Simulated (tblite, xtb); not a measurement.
C₆H₁₃N₂ (SMILES CC(=[N])NC(C)(C)C), doublet, geometry from GFN2-xTB. Base run: GFN1-xTB (xtb).

The xtb input:
```
$ xtb mol.xyz --gfn 1 --uhf 1 --json

# file mol.xyz
21

C      2.74228400    -0.34274809     0.39469319
C      1.42094288     0.23889713    -0.09145925
N      1.38617330     1.37608805    -0.59202914
N      0.36891448    -0.63959916     0.04165375
C     -1.01527773    -0.18061702     0.00783513
C     -1.18264190     0.73816007    -1.19637824
C     -1.35058931     0.57847436     1.29951791
C     -1.90455810    -1.41992406    -0.12405630
H      2.69489381    -0.49942027     1.47126729
H      3.55140223     0.34454793     0.16733843
H      2.91918510    -1.29278391    -0.10538519
H      0.53398216    -1.42442836     0.65574547
H     -2.11792224     1.28705894    -1.15101109
H     -0.33568887     1.44948106    -1.17643746
H     -1.12621123     0.17753153    -2.12563161
H     -2.39013501     0.89463855     1.29794974
H     -0.71721908     1.45918993     1.37953714
H     -1.18269689    -0.05333864     2.17055945
H     -1.61676228    -1.99714300    -0.99938795
H     -2.94349323    -1.12052661    -0.22936580
H     -1.81590816    -2.05368365     0.75653466
```

Programs used: tblite, xtb; a row that names a program was run with it.

Variants of this job, named by their change:

```tsv
change	ΔE vs base (kJ/mol)	dipole (D)	SCF cycles
base	0.00	4.64	10
etemp = 10000	-108.6	5.16	10
program = tblite; method = gfn1	0.00	-	-
program = tblite; method = gfn1; option = --grad	0.00	-	-
alpb = methanol	-40.3	5.48	10
program = tblite; method = gfn1; option = (--efield, 0,0,0.1)	-5.07	-	-
acc = 0.1	0.00	4.64	12
acc = 0.0001	0.00	4.64	16
```

ALPB and GBSA are two models with their own fitted parameters for each solvent, which aren't always the measured dielectric constant.
